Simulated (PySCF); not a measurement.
Species: C3H2F6O.
SMILES: `OC(C(F)(F)F)C(F)(F)F`

Method: PySCF 2.14.0, density-fitted response routines, TDDFT wB97X-D/def2-SVPD, vertical, gas phase, core orbitals frozen in the response. One conformer (not necessarily the lowest) at the GFN2-xTB geometry, without solvent, vibrations or thermal averaging. Torsions of this conformer, `[OH:1][CH:2]([C:3]([F:4])([F:5])[F:6])[C:7]([F:8])([F:9])[F:10]`: O1–C2–C3–F4 -166°, O1–C2–C7–F8 -175°, H–O1–C2–C3 56°.

```tsv
state	E (eV)	E (kJ/mol)	λ (nm)	f	|μ| (D)	main configurations (H = HOMO, L = LUMO)
S1	8.25	796	150.4	0.0056	0.42	H→L (91%)
S2	9.78	943	126.8	0.041	1.05	H→L+1 (64%), H→L+3 (15%)
S3	9.85	951	125.8	0.0031	0.29	H-1→L (84%)
S4	10.30	994	120.4	0.018	0.68	H→L+5 (42%), H→L+2 (34%)
S5	10.63	1025	116.7	0.010	0.51	H→L+3 (36%), H→L+6 (21%), H→L+5 (12%)
S6	10.94	1055	113.4	0.022	0.73	H→L+2 (22%), H→L+3 (19%), H→L+1 (15%)
S7	11.05	1066	112.2	0.013	0.56	H-1→L+1 (54%), H→L+3 (10%)
S8	11.27	1087	110.0	0.0066	0.39	H→L+4 (58%), H→L+12 (9%)
```

Triplets, Tamm–Dancoff:

```tsv
state	E (eV)	λ (nm)	main configurations (H = HOMO, L = LUMO)
T1	7.87	157.6	H→L (84%)
T2	9.41	131.7	H→L+1 (41%), H-1→L (17%), H→L+3 (11%)
T3	9.50	130.5	H-1→L (58%), H→L+1 (12%)
```

The lowest singlet lies at 8.25 eV (150 nm, vacuum ultraviolet) and is weak; its leading configuration is HOMO→LUMO (91%). The strongest level in the table is S2 at 9.78 eV (127 nm, f = 0.041). Löwdin shares by element: HOMO oxygen 63%, carbon 19% or more, hydrogen 6% or more; LUMO oxygen 32%, hydrogen 17% or more, carbon 12% or more, fluorine 10% or more (atoms not listed hold the other 29%). The listed states span 3.02 eV, and the widest gap between neighbours is 1.53 eV (S1 to S2). The oscillator strengths of these states sum to 0.120; summed over the whole spectrum of an exact calculation they would give the number of electrons, 82 (Thomas–Reiche–Kuhn). Orbital energies (eV): HOMO-3 -14.31, HOMO-2 -14.24, HOMO-1 -12.84, HOMO -11.61, LUMO 1.66, LUMO+1 2.59, LUMO+2 3.07. Only the lowest 8 singlets were computed, as vertical energies without vibronic structure.

The TDDFT wB97X-D/def2-SVPD run behind this (12 atoms in its input) took 80 s of wall time on one thread (processor not recorded).
